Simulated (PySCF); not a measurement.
Start geometry of `S=CC1=CC=CB1` from GFN2-xTB (Å):
```
atom  x, y, z in Å
S1     3.114    1.154   -0.147
C2     2.085   -0.125   -0.122
C3     0.682   -0.020   -0.041
C4    -0.155   -1.100   -0.021
C5    -1.551   -0.692    0.067
C6    -1.678    0.650    0.108
B7    -0.245    1.276    0.044
H8     2.518   -1.122   -0.172
H9     0.147   -2.135   -0.064
H10   -2.352   -1.414    0.093
H11   -2.639    1.134    0.173
H12    0.075    2.392    0.056
```

Q: What comes out of this run: PBE0-D3(BJ)/def2-SVP geometry optimisation, gas phase (PySCF 2.14.0)?

A: 
```
atom  x, y, z in Å
S1     2.6062    0.9046   -0.1767
C2     1.5467   -0.3377   -0.1516
C3     0.1185   -0.2268   -0.0679
C4    -0.7248   -1.2958   -0.0476
C5    -2.1506   -0.8797    0.0430
C6    -2.2864    0.4643    0.0847
B7    -0.8265    1.0607    0.0195
H8     1.9324   -1.3710   -0.2020
H9    -0.4183   -2.3468   -0.0915
H10   -2.9634   -1.6128    0.0703
H11   -3.2526    0.9669    0.1517
H12   -0.4918    2.2148    0.0330
```

The energy falls by 8.4 kJ/mol over 7 energy and gradient evaluations, the largest force component goes from 0.0223 to 2.6e-04 Eh/bohr, and the atoms move by 0.034 Å rms after alignment. The bond that changes most is B7–H12 (ring boron to B–H hydrogen), which lengthens by 0.040 Å. Bonds longer at the end by more than 0.005 Å: 8 of 12; shorter: 1. Among the angles that change most is C3–C2–H8, from 117.9° to 115.0°. Rotational constants go from 7249, 1259, 1073 to 7270, 1221, 1045 MHz. The orientation of the end geometry is arbitrary; only internal coordinates are fixed.

The run used 127 basis functions and 49 SCF cycles in all. On an Arm Neoverse V1 with one thread (shared host), this took 30 s of wall time and 0.56 GiB of memory at its peak.

No frequency check. One conformer, not necessarily the lowest.
